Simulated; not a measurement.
All-electron atom: the lithium ion Li2+ in 1s1.

Calculated with a radial shooting solver on a logarithmic mesh with Libxc functionals: scalar-relativistic Kohn-Sham, PBE, spin-unpolarised, spherical densities, finite nucleus; Fermi nuclear charge, rms radius 2.444 fm; without spin polarisation the odd electron is poorly described.

Energy parts (Ry):
total: -8.68914
kinetic: 8.66011
electron-nucleus: -17.65502
Hartree: 1.82687
exchange-correlation: -1.52111

Orbitals (lengths in bohr, moments of r in powers of bohr; r(max) is where P^2 peaks; r(90%) holds 90 % of the orbital's charge):
| orbital | occ. | eigenvalue (Ry) | <1/r> | r(max) | <r> | r(90%) |
|---|---|---|---|---|---|---|
| 1s | 1 | -7.27059 | 2.943 | 0.3362 | 0.5151 | 0.921 |

The highest occupied level is 1s at -98.921 eV. Summed over all electrons, <r^2> = 0.3569 bohr^2, which gives a Langevin (diamagnetic) susceptibility term of -0.283 x 10^-6 cm^3/mol.

Run time: the calculation behind this took 0.03 s of wall time on one thread (processor not recorded).
